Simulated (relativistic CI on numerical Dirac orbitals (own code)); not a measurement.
## Mc⁹⁷⁺: sensitivity of the levels to the model

Base calculation: Dirac-Coulomb-Breit CI, KLI orbitals optimised for each configuration, model QED (radiative potential, 1s self-energy scaled to tabulated hydrogen-like ionisation energies up to Z = 110 and extrapolated), unscaled Slater integrals.

Configurations in the expansion (outside the closed core [Ne]): 3s2 3p6, 3s2 3p5 3d, 3s 3p6 3d, 3s2 3p5 4s, 3s2 3p5 4p, 3s2 3p5 4d, 3s2 3p5 4f, 3s 3p6 4s, 3p6 3d2, 3p5 3d3, 3p5 3d2 4s, 3p5 3d2 4p, 3p5 3d2 4d, 3p5 3d2 4f. Double excitations out of closed p, d and f shells are left out; levels of such configurations are missing from the list, as are those of other unlisted configurations, and high levels can miss mixing partners.

Variants: (1) QED terms removed. Shifts of the energy above 3s2 3p6 1S_0, in eV, for the lowest level and the first level of each name with at least 55 % of one term (blank where a level changes its place among those of its configuration and J or its character, or is not in the variant):

| Level | Base | Δ(1) |
| --- | --- | --- |
| 3s2 3p6 1S_0 | 0.00 | 0.00 |
| 3s2 3p5 3d 3P°_0 | 427.90 | +6.68 |
| 3s2 3p5 3d 3P°_1 | 450.10 | +6.67 |
| 3s2 3p5 3d 3F°_4 | 1033.79 | +5.65 |
| 3s2 3p5 3d 3D°_3 | 1063.86 | +5.65 |
| 3s2 3p5 3d 1P°_1 | 1115.22 | +5.65 |
| 3s2 3p5 3d 3F°_2 | 3860.38 | +8.37 |
| 3s 3p6 3d 3D_1 | 4292.33 | +28.15 |
| 3s 3p6 3d 3D_2 | 4306.53 | +28.15 |
| 3s 3p6 3d 3D_3 | 4887.78 | +27.12 |
| 3s 3p6 3d 1D_2 | 4916.08 | +27.12 |
| 3s2 3p5 4s 3P°_2 | 5965.27 | -4.54 |
| 3s2 3p5 4s 1P°_1 | 5973.46 | -4.54 |
| 3s2 3p5 4p 3D_3 | 7463.11 | +3.41 |
| 3s2 3p5 4p 1P_1 | 7463.17 | +3.41 |
| 3s2 3p5 4p 3P_2 | 7474.23 | +3.41 |
| 3s2 3p5 4p 1S_0 | 7514.12 | +3.30 |
| 3s2 3p5 4d 3P°_0 | 7662.23 | +6.21 |
| 3s2 3p5 4d 3P°_1 | 7670.51 | +6.21 |
| 3s2 3p5 4d 3F°_4 | 7910.54 | +5.82 |
| 3s2 3p5 4d 1P°_1 | 7915.86 | +5.82 |
| 3s2 3p5 4d 3D°_3 | 7921.89 | +5.82 |

At this charge energies of transitions that change n are usually good to better than 1 %, and those within a shell (Δn = 0) to a few per cent.

Ionisation energy from the two ground configurations alone: base 16487.7 eV; QED terms removed 16494.3 eV.

LS names give the leading component of a level, which can be under half, so a name can repeat, a term be missing and a line seem to break the LS rules.

Cost: of two timed runs behind this, the shorter took 0.59 s of wall time and the longer 1.3 s, on one thread of Arm Neoverse V1. The hosts were shared with other jobs, which can slow a run.
